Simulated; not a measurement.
Calculated with an electronic-structure code (gas phase, PBE0-D4/def2-TZVP geometries, no zero-point term in ΔE). CBS: MP2 limit from def2 TZ/QZ plus the TZ coupled-cluster correction, frozen cores. This one scheme is used for every species. def2 core potentials past Kr. For Ge, Te outer-core shells are correlated without core-valence functions, which leaves a few kJ/mol of doubt a bond. Scalar relativity is left out up to krypton. Each species was taken in one conformer, which may not be the lowest.

`[CH3][GeH]([OH])[BH]O` + H₂Te → `[CH3][GeH]([OH])[TeH]` + `BO`  (cleavage of the Ge–B bond)

`[CH3][GeH]([OH])[BH]O`:

```xyz
12

C    -1.245   -1.148    0.148
Ge   -0.177    0.282   -0.640
O    -1.208    1.735   -0.399
B     1.670    0.587    0.290
O     2.194   -0.279    1.182
H    -1.385   -0.975    1.217
H    -0.771   -2.121    0.002
H    -2.227   -1.171   -0.327
H    -0.032    0.040   -2.166
H    -0.802    2.536   -0.739
H     2.332    1.566    0.076
H     1.651   -1.052    1.357
```

H₂Te:

Cartesian coordinates in Å:
```
Te -0.390 0.279 0.612
H 0.328 0.953 -0.719
H 0.062 -1.232 0.107
```

`[CH3][GeH]([OH])[TeH]`:

Cartesian coordinates in Å:
```
C -1.202 -0.844 -0.053
Ge 0.465 -0.031 0.503
O 1.663 -0.640 -0.668
Te 0.416 2.533 0.473
H -1.459 -0.498 -1.054
H -2.001 -0.577 0.637
H -1.082 -1.929 -0.071
H 0.894 -0.396 1.940
H 2.488 -0.151 -0.633
H -0.183 2.533 -1.073
```

`BO`:

```xyz
5

B     0.177    0.185    0.334
O     0.130   -0.331   -0.910
H     1.228    0.629    0.694
H    -0.800    0.190    1.033
H    -0.735   -0.673   -1.150
```

| level | ΔE (kJ/mol) |
| --- | --- |
| HF/def2-TZVPP | -105.5 |
| SCS-MP2/def2-TZVPP | -102.2 |
| CCSD/def2-TZVPP | -92.7 |
| SCS-MP2/def2-QZVPP | -105.7 |

Q: What does CCSD(T)/CBS give? (An estimate is asked.)

A: Computed: -99.2 kJ/mol. The listed levels differ from it by -6.3, -3.0, 6.5, -6.5 kJ/mol.

Largest T1 diagnostic among the species: 0.014.

From PBE to PBE0 (25 % exact exchange), in def2-TZVPP and without D4, ΔE moves by −4.0 kJ/mol. The D4 term adds −3.6 kJ/mol with B3LYP and −1.9 kJ/mol with PBE0; it sums over pairs of atoms, weighted by their polarisabilities, and B3LYP, whose exchange is more repulsive, gets the larger term.

B3LYP here is the variant with VWN-RPA as its local correlation; programs differ in this.

CCSD(T)/CBS has its own doubt, a few kJ/mol and more with outer-core shells, so smaller differences from it don't rank the levels.

Wall-clock times of runs on species here (3 to 12 atoms): PBE0-D4/def2-TZVPP single point (4 runs), 0.25 to 4.3 s each on 2 to 4 threads; PBE0-D4/def2-TZVP vibrational analysis (2 runs), 1.5 to 13 s each on 2 threads; CCSD(T)/def2-QZVPP single point (2 runs), 3 to 37 s each on 2 threads; PBE0-D4/def2-TZVP relaxation (4 runs), 1.4 to 63 s each on 2 to 4 threads; MP2/def2-QZVPP single point (2 runs), 30 to 31 s each on 4 threads; CCSD(T)/def2-TZVPP single point (4 runs), 0.75 s to 6.3 min each on 2 to 4 threads. They ran on Arm Neoverse V1 or Arm Neoverse V2 (where recorded). Some hosts were shared, so the times are rough. The program was a development build.
